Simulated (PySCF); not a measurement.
Input for PySCF:
```python
from pyscf import gto, scf, dft, solvent

mol = gto.M(
    atom='''
P    -1.22689054   -0.33573827    0.28086895
P     1.15870015    0.25036940   -0.28718920
H    -1.40351579    0.96023379    0.76749294
H    -1.63386307    0.04495382   -0.99511706
H     1.55387270   -0.31117947    0.91951583
H     2.50636199    0.58652497   -0.59708781
''',
    basis='6-31g*',
    spin=2,
    verbose=3,
)

mf = dft.UKS(mol)
mf.xc = 'm062x'
mf = mf.ddCOSMO()
mf.with_solvent.eps = 19.264
mf.kernel()
mf.analyze()
```

Question: What does this run give for the nuclear repulsion energy, total energy, <S^2>, dipole moment, HOMO energy?

Answer: 
```
Item                            Result
------------------------  ------------
nuclear repulsion energy    81.3119 Eh
total energy              -684.8901 Eh
<S^2>                            2.009
dipole moment                   1.68 D
HOMO energy                   -6.22 eV
```

These values belong to the triplet of diphosphane (P2H4), which `spin=2` sets. It is an excited state, since the molecule's ground state is a closed-shell singlet. The SCF solution isn't shown to be the lowest triplet. The HOMO is the highest occupied spin-up level.
